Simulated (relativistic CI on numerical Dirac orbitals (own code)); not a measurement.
Calculated levels, No2+

These numbers are calculated, not measured: Dirac-Coulomb-Breit CI, separate exchange-only KLI orbitals for each configuration, model QED (radiative potential, 1s self-energy scaled to tabulated hydrogen-like ionisation energies), valence Slater integrals scaled by 0.85, P86 correlation estimate, and configurations built on the next ion tied to the tabulated ionisation energy (semi-empirical) (own radial code, finite nucleus).

Configuration list (outside the closed core [Xe] 4f14 5d10 6s2): 5f14 6p6, 5f13 6p6 6d, 5f13 6p6 7s, 5f13 6p6 7p, 5f13 6p6 7d, 5f13 6p6 8s, 5f13 6p6 6f, 5f13 6p6 7f, 5f12 6p6 6d2, 5f12 6p6 7s2, 5f12 6p6 6d 7s, 5f14 6p5 6d, 5f13 6p6 8p, 5f12 6p6 6f2, 5f12 6p6 7s 7p, 5f13 6p6 8d, 5f12 6p6 6d 6f, 5f13 6p6 5g, 5f12 6p6 6d 7p, 5f13 6p6 8f, 5f14 6p5 6f, 5f14 6p4 6d2, 5f14 6p5 7s, 5f12 6p6 7p2. Levels of other configurations are missing.

```csv
No.,Configuration,Term,J,E (cm⁻¹),%,Landé g
41,5f12(3H) 6d<2K> 7s‡,3K,7,117900.1,43,1.024
42,5f12(3H) 6d<4G> 7s‡,5G,6,117931.5,66,1.283
43,5f12(3H) 6d<4K> 7s‡,5K,8,118086.1,44,1.144
44,5f12(3H) 6d<4G> 7s‡,3G,5,119706.4,31,1.145
45,5f12 6p6 7s2‡,3F,4,119784.5,32,1.214
46,5f12(1G) 6d<2F> 7s‡,3F,3,120044.7,35,1.160
47,5f12(3H) 6d2(3F)‡,5D,4,120119.5,37,1.366
48,5f12(3H) 6d<4H> 7s‡,5H,7,120836.8,36,1.196
49,5f12(3H) 6d<4K> 7s‡,5K,9,121023.0,95,1.218
50,5f12(3H) 6d2(3F)‡,5D,4,121534.4,22,1.265
51,5f12(3H) 6d<4H> 7s‡,3H,6,121537.2,17,1.132
52,5f12(1G) 6d<2F> 7s‡,3F,2,121998.0,31,1.072
53,5f12(3F) 6d<4F> 7s‡,5F,5,122285.5,14,1.216
54,5f12(1G) 6d<2D> 7s‡,3D,3,122482.5,26,1.263
55,5f12(3H) 6d2(3F)‡,5H,6,122724.6,15,1.120
56,5f12(1G) 6d<2H> 7s‡,3H,4,123240.3,25,1.044
57,5f12(1G) 6d<2I> 7s‡,3I,5,123378.9,23,1.037
58,5f12(3F) 6d<2H> 7s‡,3H,6,123718.4,21,1.137
59,5f12(3H) 6d<4K> 7s‡,3K,8,123900.7,40,1.103
60,5f12(3H) 6d2(1D)‡,3I,7,124106.3,22,1.176
61,5f12(3H) 6d2(3F)‡,5G,5,124166.5,13,1.186
62,5f12(1G) 6d2(3F)‡,3P,2,124609.7,28,1.367
63,5f12(3H) 6d<4I> 7s‡,5I,8,125241.2,73,1.214
64,5f12(3H) 6d2(3P)‡,5H,7,125422.7,41,1.198
65,5f12(3H) 6d<2I> 7s‡,3I,7,125949.4,30,1.194
66,5f12(3H) 6d<2F> 7s‡,3F,3,126051.8,34,1.014
67,5f13 6p6 8s,3F°,4,126057.6,100,1.249
68,5f13 6p6 8s,1F°,3,126236.8,56,1.035
69,5f12(3H) 6d<2H> 7s‡,3H,6,126438.1,33,1.167
70,5f12(3F) 6d<4G> 7s‡,3G,5,126573.3,11,1.107
```

Energies count from the lowest computed level; ° marks odd parity. Percentages are summed over parent terms; the parents shown are those of the largest component, closed shells are left out there, and <> holds an intermediate term. ‡ marks configurations that were not tied to measured data.

The mean weight of the leading LS term, summed over parents, in these 30 levels is 36 %, and that of the leading jj configuration (from the same eigenvectors) 67 %, so jj coupling describes them better and the LS labels are nominal.

Configurations that consist of the next ion and one excited electron were tied to the tabulated ionisation energy; Rydberg ones are usually within 1,000 to 3,000 cm⁻¹ and the lowest ones within about 6,000 (9,000 in d shells), while levels on excited terms of the next ion carry the error of that term, and the other configurations can be misplaced by 10,000 cm⁻¹ or more. Rates follow the energies as ν³ (E1, M1) or ν⁵ (E2), so rates, branching and lifetimes can be off by large factors. The fine structure of a lone outer electron comes out too small, for d and f at times inverted, and misplaced configurations move strength between like terms.

LS names give the leading component of a level, which can be under half, so a name can repeat, a term be missing and a line seem to break the LS rules.

Timing: the calculation behind this needed 13 s of wall time on one thread (processor not recorded).
